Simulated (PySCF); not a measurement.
Static response to an electric field

C₄H₅F₂N.
Structure used (GFN2-xTB), in Å, numbered top down from 1:
```
atom  x, y, z in Å
N1    -1.977   -0.728    0.800
C2    -0.879   -1.054    0.290
C3     0.239   -0.192   -0.128
C4     1.326   -0.757   -0.649
F5     2.379   -0.052   -1.072
C6     0.117    1.303    0.008
F7    -0.222    1.661    1.291
H8    -2.112    0.266    0.975
H9    -0.719   -2.116    0.118
H10    1.462   -1.820   -0.792
H11   -0.677    1.688   -0.645
H12    1.064    1.801   -0.222
```

Level: PBE0/def2-SVPD (PySCF), static field, nuclei fixed, core orbitals frozen in the response. The polarisability tensor in these axes (au):

```
x    73.61  -3.40 -15.39
y    -3.40  56.93   3.23
z   -15.39   3.23  47.28
```

What are the eigenvalues, a third of the trace, and Δα (Δα² = ½Σ(αi − αj)² over the three pairs)?

Principal values 40.05, 56.26 and 81.51 au; mean 59.27 au = 8.78 Å³ = 9.77 × 10⁻⁴⁰ C²·m²/J; Δα = 36.19 au (61 % of the mean).

What is the dipole moment, and where does it point?

(1.60, -0.09, -2.00) D, 2.56 D in size, pointing from the negative to the positive side. Measured along this direction, the outermost atoms are H8 at the negative end and F5 at the positive end.

What are the principal values of the traceless quadrupole moment, Θ = ½Σq(3rr − r²1), about the centre of nuclear charge?

-11.45, 0.21, 11.24 D·Å. The values depend on the origin, since the dipole doesn't vanish. The electronic extent ⟨r²⟩ about the same centre is 804 bohr², a root-mean-square distance of 2.04 Å for the 54 electrons.

Directions of the eigenvectors, and the extent of the frame along each?

Largest value along (0.89, -0.18, -0.42), where the nuclei span 4.91 Å; middle along (0.20, 0.98, 0.01), 4.19 Å; least along (0.41, -0.09, 0.91), 1.95 Å. The response follows the extents in order.

Find the Langevin capture rate constant for O2+ (31.990 u) meeting this molecule (105.039 u), k = 2.342 × 10⁻⁹ cm³/s × √(α in Å³ / reduced mass in u).

The reduced mass is 24.52 u, so k = 1.40 × 10⁻⁹ cm³/s. The formula leaves out the permanent dipole, which adds to the capture rate.

Orientational against electronic polarisability at 400 K (dilute gas, rigid molecules)?

In Gaussian units μ²/3kT = 39.65 Å³ against 8.78 Å³, a ratio of 4.51; the Debye molar polarisation (4π/3)N_A(α + μ²/3kT) is 122.2 cm³/mol, leaving out the vibrational part.

What molar refraction does this α imply?

Lorentz–Lorenz: R = (4π/3)N_A α = 2.5225 cm³/(mol·Å³) × 8.78 Å³ = 22.2 cm³/mol, in the limit of long wavelengths.

The structure is a single GFN2-xTB conformer in the gas phase; no vibrational or solvent corrections.

The TDDFT PBE0/def2-SVPD run behind this (12 atoms in its input) took 25 s of wall time on one thread of Intel Xeon Platinum 8488C, with a peak memory of 0.75 GiB. The host was shared, so the time is rough.
